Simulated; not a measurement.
Species: Ds I. Configuration: [Rn] 5f14 6d7 7s1 6f2 (a chosen configuration; the ground configuration is not known).

Calculated with a radial shooting solver on a logarithmic mesh with Libxc functionals: scalar-relativistic Kohn-Sham, AM05, spin-polarised, spherical densities, point nucleus; open shells are filled with parallel spins first (spin-orbit coupling, left out, can overturn this in heavy ions).

Energy parts (eV):
total: -1218549.21
kinetic: 1613450.48
electron-nucleus: -3249045.09
Hartree: 434487.88
exchange-correlation: -17442.47

Orbitals (lengths in bohr, moments of r in powers of bohr; <r^-3> diverges for s and p1/2; r(max) is where P^2 peaks):
| orbital | occ. | eigenvalue (eV) | r(max) | <1/r> | <r^4> | <r^-3> |
|---|---|---|---|---|---|---|
| 1s up | 1 | -184122.2 | 0.005470 | 182.6 | 6.842e-08 | - |
| 1s down | 1 | -184122.2 | 0.005470 | 182.6 | 6.842e-08 | - |
| 2s up | 1 | -37166.84 | 0.03533 | 42.95 | 8.446e-06 | - |
| 2s down | 1 | -37166.73 | 0.03533 | 42.95 | 8.446e-06 | - |
| 2p up | 3 | -28089.99 | 0.03266 | 30.59 | 0.00001011 | 106600 |
| 2p down | 3 | -28089.89 | 0.03266 | 30.59 | 0.00001011 | 106600 |
| 3s up | 1 | -9909.390 | 0.1022 | 15.29 | 0.0003013 | - |
| 3s down | 1 | -9909.331 | 0.1022 | 15.29 | 0.0003013 | - |
| 3p up | 3 | -7486.785 | 0.1106 | 11.96 | 0.0004427 | 27840 |
| 3p down | 3 | -7486.725 | 0.1106 | 11.96 | 0.0004427 | 27840 |
| 3d up | 5 | -5999.755 | 0.09152 | 10.80 | 0.0003553 | 2503 |
| 3d down | 5 | -5999.669 | 0.09152 | 10.80 | 0.0003553 | 2503 |
| 4s up | 1 | -2805.162 | 0.2266 | 6.671 | 0.005661 | - |
| 4s down | 1 | -2805.063 | 0.2266 | 6.671 | 0.005661 | - |
| 4p up | 3 | -2022.836 | 0.2533 | 5.420 | 0.009161 | 8013 |
| 4p down | 3 | -2022.738 | 0.2533 | 5.420 | 0.009160 | 8013 |
| 4d up | 5 | -1457.017 | 0.2560 | 4.856 | 0.01115 | 677.5 |
| 4d down | 5 | -1456.905 | 0.2560 | 4.856 | 0.01115 | 677.5 |
| 4f up | 7 | -923.1184 | 0.2159 | 4.501 | 0.01028 | 158.9 |
| 4f down | 7 | -923.0118 | 0.2159 | 4.501 | 0.01028 | 158.9 |
| 5s up | 1 | -721.2681 | 0.4527 | 3.148 | 0.08316 | - |
| 5s down | 1 | -721.0560 | 0.4527 | 3.148 | 0.08317 | - |
| 5p up | 3 | -462.4916 | 0.5186 | 2.569 | 0.1529 | 2261 |
| 5p down | 3 | -462.2931 | 0.5186 | 2.569 | 0.1529 | 2261 |
| 5d up | 5 | -258.4289 | 0.5716 | 2.187 | 0.2681 | 167.1 |
| 5d down | 5 | -258.2134 | 0.5716 | 2.187 | 0.2674 | 167.1 |
| 5f up | 7 | -71.5945 | 0.6401 | 1.728 | 0.7535 | 27.23 |
| 5f down | 7 | -71.1853 | 0.6399 | 1.733 | 0.7351 | 27.37 |
| 6s up | 1 | -135.7834 | 0.9073 | 1.405 | 1.549 | - |
| 6s down | 1 | -134.9776 | 0.9060 | 1.411 | 1.524 | - |
| 6p up | 3 | -68.9010 | 1.109 | 1.071 | 4.100 | 425.5 |
| 6p down | 3 | -67.3632 | 1.104 | 1.080 | 3.980 | 434.5 |
| 6d up | 5 | -20.5003 | 1.464 | 0.7299 | 20.04 | 17.82 |
| 6d down | 2 | -18.1661 | 1.449 | 0.7344 | 20.88 | 18.28 |
| 6f up | 2 | -0.6564 | 9.221 | 0.1174 | 19660 | 0.01470 |
| 7s up | 1 | -20.6613 | 2.083 | 0.5474 | 52.39 | - |
| 7s down | 0 | -18.2916 | 2.092 | 0.5361 | 59.03 | - |

The highest occupied level is 6f up at -0.656 eV. The configuration is held as typed, so some empty levels lie below it. Summed over all electrons, <r^2> = 287.0 bohr^2, which gives a Langevin (diamagnetic) susceptibility term of -227 x 10^-6 cm^3/mol. The density falls to 0.001 e/bohr^3 at r = 3.98 bohr.

Run time: the calculation behind this needed 0.59 s on one thread (processor not recorded).
